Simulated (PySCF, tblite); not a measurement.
Isomers of C5H9S2 (doublet state), one GFN2-xTB conformer each. Single-point energies are computed at B3LYP/pcH-1 (PySCF, gas phase, no added dispersion term), electronic only. GFN2-xTB treats the open shell by occupation alone, and not every SCF solution was tested for stability.

```json
{"SMILES": "C[C@H]1CCS[CH]S1", "GFN2-xTB relative energy (kcal/mol)": "0.0"}
{"SMILES": "C[C]1CCSCS1", "GFN2-xTB relative energy (kcal/mol)": "6.4"}
{"SMILES": "[CH2][C@H]1CCSCS1", "GFN2-xTB relative energy (kcal/mol)": "19.8"}
```

Conformers: `[CH3:1][C@H:2]1[CH2:3][CH2:4][S:5][CH:6][S:7]1` (doublet state) with C1–C2–C3–C4 -170°, C2–C3–C4–S5 -71°, C3–C4–S5–C6 53°, C4–S5–C6–S7 -50°; `[CH3:1][C:2]1[CH2:3][CH2:4][S:5][CH2:6][S:7]1` (doublet state) with C1–C2–C3–C4 144°, C2–C3–C4–S5 67°, C3–C4–S5–C6 -65°, C4–S5–C6–S7 62°; `[CH2:1][C@H:2]1[CH2:3][CH2:4][S:5][CH2:6][S:7]1` (doublet state) with H–C1–C2–C3 -28° and 166°, C1–C2–C3–C4 -169°, C2–C3–C4–S5 -73°, C3–C4–S5–C6 61°, C4–S5–C6–S7 -63°.

Problem. What does B3LYP/pcH-1 give for the same structures?

Solution. 
| SMILES | B3LYP/pcH-1 E (Eh) | B3LYP/pcH-1 (kcal/mol) | GFN2-xTB (kcal/mol) | point group |
| --- | --- | --- | --- | --- |
| C[C@H]1CCS[CH]S1 | -992.31535 | 0.0 | 0.0 | C1 |
| C[C]1CCSCS1 | -992.31027 | 3.2 | 6.4 | C1 |
| [CH2][C@H]1CCSCS1 | -992.29329 | 13.8 | 19.8 | C1 |

Both levels put the same isomer lowest; measured from each level's own lowest isomer, the values differ by up to 6.0 kcal/mol ([CH2][C@H]1CCSCS1: 19.8 against 13.8). Neighbours under 5.0 kcal/mol apart (C[C@H]1CCS[CH]S1 and C[C]1CCSCS1) can change places with a better method, another conformer or zero-point energy.

Problem. What happens when harmonic zero-point energies from GFN2-xTB frequencies are added?

Solution. 
```csv
SMILES,ZPE (kcal/mol),electronic (kcal/mol),with ZPE (kcal/mol)
C[C@H]1CCS[CH]S1,80.0,0.0,0.0
C[C]1CCSCS1,79.2,3.2,2.3
[CH2][C@H]1CCSCS1,78.3,13.8,12.1
```

The zero-point energies span 1.7 kcal/mol. The order is unchanged.

Wall time of the runs with 16 atoms in the input: PySCF (3 runs), 57 s to 1.9 min each. They ran on one thread of Arm Neoverse V1 or Intel Xeon 6975P-C. The hosts were shared with other jobs.
